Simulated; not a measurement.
One change: `C[CH2][SbH][SH]` becomes `C[CH2][SbH][SiH3]`.

PBE0-D4/def2-TZVP geometries, multiplicity 1. Each molecule was computed in one conformer, which needn't be the lowest.

Elements past krypton have def2 core potentials.

```json
{"property": "HOMO–LUMO gap (ωB97M-V/def2-TZVPP) / eV", "`C[CH2][SbH][SH]`": "9.74"}
{"property": "HOMO energy (B3LYP/def2-TZVPP) / eV", "`C[CH2][SbH][SH]`": "-6.67"}
{"property": "HOMO energy (PBE0/def2-TZVPP) / eV", "`C[CH2][SbH][SH]`": "-6.89"}
{"property": "size of the dipole moment (B3LYP/def2-TZVPP) / D", "`C[CH2][SbH][SH]`": "1.86"}
{"property": "HOMO–LUMO gap (PBE/def2-TZVPP) / eV", "`C[CH2][SbH][SH]`": "4.07"}
{"property": "LUMO energy (B3LYP/def2-TZVPP) / eV", "`C[CH2][SbH][SH]`": "-1.16"}
```

Q: Give the same properties after the change, and the shifts. (Estimate.)

A: Computed: 
```json
{"property": "HOMO–LUMO gap (ωB97M-V/def2-TZVPP) / eV", "`C[CH2][SbH][SiH3]`": "9.97", "shift": "0.23"}
{"property": "HOMO energy (B3LYP/def2-TZVPP) / eV", "`C[CH2][SbH][SiH3]`": "-6.63", "shift": "0.04"}
{"property": "HOMO energy (PBE0/def2-TZVPP) / eV", "`C[CH2][SbH][SiH3]`": "-6.80", "shift": "0.09"}
{"property": "size of the dipole moment (B3LYP/def2-TZVPP) / D", "`C[CH2][SbH][SiH3]`": "0.99", "shift": "-0.87"}
{"property": "HOMO–LUMO gap (PBE/def2-TZVPP) / eV", "`C[CH2][SbH][SiH3]`": "4.67", "shift": "0.60"}
{"property": "LUMO energy (B3LYP/def2-TZVPP) / eV", "`C[CH2][SbH][SiH3]`": "-0.65", "shift": "0.51"}
```

With PBE0 the HOMO rises by 0.09 eV and the LUMO rises by 0.50 eV, so the gap widens by about 0.41 eV. PBE moves the HOMO by -0.07 eV and ωB97M-V by 0.14 eV. Dipoles are sizes alone; their direction can turn.

B3LYP here is the variant with VWN-RPA as its local correlation; programs differ in this.

Spin–orbit coupling is left out; it splits and shifts lone-pair levels of the heavy atoms by tenths of an eV.

Positive LUMOs are unbound, so they and the gaps depend on the basis.

Wall times of runs on species here (11 to 13 atoms): PBE0-D4/def2-TZVPP single point (2 runs), 3 to 3.4 s each; B97M-V/def2-TZVPP single point, 9.5 s; wB97M-V/def2-TZVPP single point (2 runs), 12 to 13 s each; PBE0-D4/def2-TZVP relaxation (2 runs), 30 to 33 s each; PBE0-D4/def2-TZVP vibrational analysis, 3.1 min. They ran on 4 threads of Arm Neoverse V1 or Arm Neoverse V2. The hosts were shared with other jobs. The program was a development build.
